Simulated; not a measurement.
Ra11+, 77 electrons, occupied as [Xe] 4f14 5d9.

Method: scalar-relativistic Kohn-Sham, r2SCAN, spin-polarised, spherical densities, finite nucleus; open shells are filled with parallel spins first (spin-orbit coupling, left out, can overturn this in heavy ions); meta-GGA in the generalised Kohn-Sham scheme; Fermi nuclear charge, rms radius 5.7211 fm; computed with a radial shooting solver on a logarithmic mesh with Libxc functionals.

Energy parts (eV):
part                       energy
total                  -678492.72
kinetic                 783710.64
electron-nucleus      -1693392.18
Hartree                 242926.25
exchange-correlation    -11737.43

Orbitals (lengths in bohr, moments of r in powers of bohr; <r^-3> diverges for s and p1/2; r(max) is where P^2 peaks):
[
 {"orbital": "1s up", "occ.": "1", "eigenvalue (eV)": "-104405.8", "<r^-3>": "-", "<r^2>": "0.0002964", "r(max)": "0.008783"},
 {"orbital": "1s down", "occ.": "1", "eigenvalue (eV)": "-104405.8", "<r^-3>": "-", "<r^2>": "0.0002964", "r(max)": "0.008783"},
 {"orbital": "2s up", "occ.": "1", "eigenvalue (eV)": "-19354.95", "<r^-3>": "-", "<r^2>": "0.004452", "r(max)": "0.05164"},
 {"orbital": "2s down", "occ.": "1", "eigenvalue (eV)": "-19354.67", "<r^-3>": "-", "<r^2>": "0.004452", "r(max)": "0.05164"},
 {"orbital": "2p up", "occ.": "3", "eigenvalue (eV)": "-16338.17", "<r^-3>": "39430", "<r^2>": "0.003897", "r(max)": "0.04363"},
 {"orbital": "2p down", "occ.": "3", "eigenvalue (eV)": "-16337.95", "<r^-3>": "39430", "<r^2>": "0.003897", "r(max)": "0.04363"},
 {"orbital": "3s up", "occ.": "1", "eigenvalue (eV)": "-4935.787", "<r^-3>": "-", "<r^2>": "0.02849", "r(max)": "0.1458"},
 {"orbital": "3s down", "occ.": "1", "eigenvalue (eV)": "-4935.735", "<r^-3>": "-", "<r^2>": "0.02849", "r(max)": "0.1458"},
 {"orbital": "3p up", "occ.": "3", "eigenvalue (eV)": "-4084.923", "<r^-3>": "9422", "<r^2>": "0.03009", "r(max)": "0.1474"},
 {"orbital": "3p down", "occ.": "3", "eigenvalue (eV)": "-4084.849", "<r^-3>": "9422", "<r^2>": "0.03009", "r(max)": "0.1474"},
 {"orbital": "3d up", "occ.": "5", "eigenvalue (eV)": "-3292.567", "<r^-3>": "1084", "<r^2>": "0.02503", "r(max)": "0.1205"},
 {"orbital": "3d down", "occ.": "5", "eigenvalue (eV)": "-3292.390", "<r^-3>": "1084", "<r^2>": "0.02503", "r(max)": "0.1205"},
 {"orbital": "4s up", "occ.": "1", "eigenvalue (eV)": "-1339.435", "<r^-3>": "-", "<r^2>": "0.1331", "r(max)": "0.3258"},
 {"orbital": "4s down", "occ.": "1", "eigenvalue (eV)": "-1339.235", "<r^-3>": "-", "<r^2>": "0.1332", "r(max)": "0.3258"},
 {"orbital": "4p up", "occ.": "3", "eigenvalue (eV)": "-1059.743", "<r^-3>": "2415", "<r^2>": "0.1537", "r(max)": "0.3459"},
 {"orbital": "4p down", "occ.": "3", "eigenvalue (eV)": "-1059.584", "<r^-3>": "2414", "<r^2>": "0.1537", "r(max)": "0.3459"},
 {"orbital": "4d up", "occ.": "5", "eigenvalue (eV)": "-759.0456", "<r^-3>": "251.2", "<r^2>": "0.1693", "r(max)": "0.3499"},
 {"orbital": "4d down", "occ.": "5", "eigenvalue (eV)": "-758.8464", "<r^-3>": "251.2", "<r^2>": "0.1693", "r(max)": "0.3499"},
 {"orbital": "4f up", "occ.": "7", "eigenvalue (eV)": "-434.6708", "<r^-3>": "54.50", "<r^2>": "0.1760", "r(max)": "0.3084"},
 {"orbital": "4f down", "occ.": "7", "eigenvalue (eV)": "-434.4245", "<r^-3>": "54.52", "<r^2>": "0.1758", "r(max)": "0.3084"},
 {"orbital": "5s up", "occ.": "1", "eigenvalue (eV)": "-402.1914", "<r^-3>": "-", "<r^2>": "0.5916", "r(max)": "0.6880"},
 {"orbital": "5s down", "occ.": "1", "eigenvalue (eV)": "-401.0662", "<r^-3>": "-", "<r^2>": "0.5906", "r(max)": "0.6871"},
 {"orbital": "5p up", "occ.": "3", "eigenvalue (eV)": "-317.4902", "<r^-3>": "540.4", "<r^2>": "0.7391", "r(max)": "0.7609"},
 {"orbital": "5p down", "occ.": "3", "eigenvalue (eV)": "-316.1753", "<r^-3>": "542.3", "<r^2>": "0.7384", "r(max)": "0.7601"},
 {"orbital": "5d up", "occ.": "5", "eigenvalue (eV)": "-221.7021", "<r^-3>": "47.19", "<r^2>": "1.003", "r(max)": "0.8639"},
 {"orbital": "5d down", "occ.": "4", "eigenvalue (eV)": "-220.3251", "<r^-3>": "47.23", "<r^2>": "1.004", "r(max)": "0.8637"}
]

The highest occupied level is 5d down at -220.33 eV. The electron density at the nucleus is 4.845e+06 e/bohr^3 (large components only). The density falls to 0.001 e/bohr^3 at r = 2.22 bohr. For comparison, the ionisation energy in NIST's Atomic Spectra Database is 227 eV (theoretical). In exact Kohn-Sham theory the highest level is minus the ionisation energy, but local and semilocal functionals leave it too shallow, through self-interaction and a potential that decays too fast; potentials with the right tail come closer. Summed over all electrons, <r^2> = 20.51 bohr^2, which gives a Langevin (diamagnetic) susceptibility term of -16.2 x 10^-6 cm^3/mol.

Time and hardware: the calculation behind this took 0.28 s of wall time on one thread (processor not recorded).
